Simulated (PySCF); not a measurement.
PySCF input:

```python
from pyscf import gto, scf, mp, cc as ccmod

mol = gto.M(
    atom='''
    B    -0.00000000   -0.00000000   -1.23654853
    Cl    0.00000000    0.00000000    0.36369074
    ''',
    basis='cc-pvdz',
    charge=1,
    spin=1,
    symmetry='C2v',
    verbose=4,
)

mf = scf.UHF(mol)
mf.conv_tol = 1e-10
mf.max_cycle = 100
mf.kernel()
mp2 = mp.MP2(mf, frozen=6).run()
cc = ccmod.CCSD(mf, frozen=6)
cc.max_cycle = 100
cc.kernel()
et = cc.ccsd_t()
print(f'E(CCSD(T)) = {cc.e_tot + et:.9f}')
```

### Question
What final total energy does it print?

### Answer
-484.00886 Eh (CCSD(T)/cc-pVDZ).
